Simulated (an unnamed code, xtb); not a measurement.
One start, two levels: Si(Me)3(OH) (intended: SMILES C[Si](C)(C)O), bond C1-Si2 stretched by 0.5 A.

```xyz
15

C     -1.8719    -0.9606    -0.5514
Si     0.1053     0.0806     0.3492
C      1.6197    -1.0506     0.1828
C      0.3834     1.7534    -0.5250
O     -0.0398     0.2885     1.9714
H     -1.7681    -1.1685    -1.6107
H     -2.7495    -0.3309    -0.4289
H     -2.0753    -1.9034    -0.0520
H      2.5033    -0.5863     0.6097
H      1.8331    -1.2765    -0.8573
H      1.4616    -1.9913     0.7002
H      0.5464     1.6252    -1.5900
H     -0.4694     2.4156    -0.4068
H      1.2529     2.2655    -0.1214
H     -0.7318     0.8395     2.3297
```
Charge 0, spin multiplicity 1.

With GFN2-xTB (xtb) the first stationary point (minimum) lies 25.5 kcal/mol below the start; the intended bonds are there; point group Cs.

Problem. What does PBE0/def2-TZVP, restricted (unnamed code) give from the same start?

Solution. The same connectivity: the first stationary point (minimum) lies 31.3 kcal/mol below the start; the intended bonds are there; point group Cs.
Bond lengths (Å): C1–Si2 1.872, C1–H6 1.094, C1–H7 1.094, C1–H8 1.093, Si2–C3 1.863, Si2–C4 1.872, Si2–O5 1.660, C3–H9 1.093, C3–H10 1.093, C3–H11 1.093, C4–H12 1.094, C4–H13 1.094, C4–H14 1.093, O5–H15 0.957; angles (°): Si2–C1–H6 111.1, Si2–C1–H7 111.5, Si2–C1–H8 111.0, H6–C1–H7 107.4, H6–C1–H8 107.9, H7–C1–H8 107.8, C1–Si2–C3 111.0, C1–Si2–C4 109.3, C1–Si2–O5 110.3, C3–Si2–C4 111.0, C3–Si2–O5 104.8, C4–Si2–O5 110.3, Si2–C3–H9 110.8, Si2–C3–H10 111.2 (the first ones only).  Bonds are judged by distance (1.2 times the sum of covalent radii, 1.32 for bridging hydrogen, 1.5 where pieces are held stiffly; atoms across a flat four-ring of two O, N, S or halogen bridges, and doubly bridged s-block atoms, are not joined).
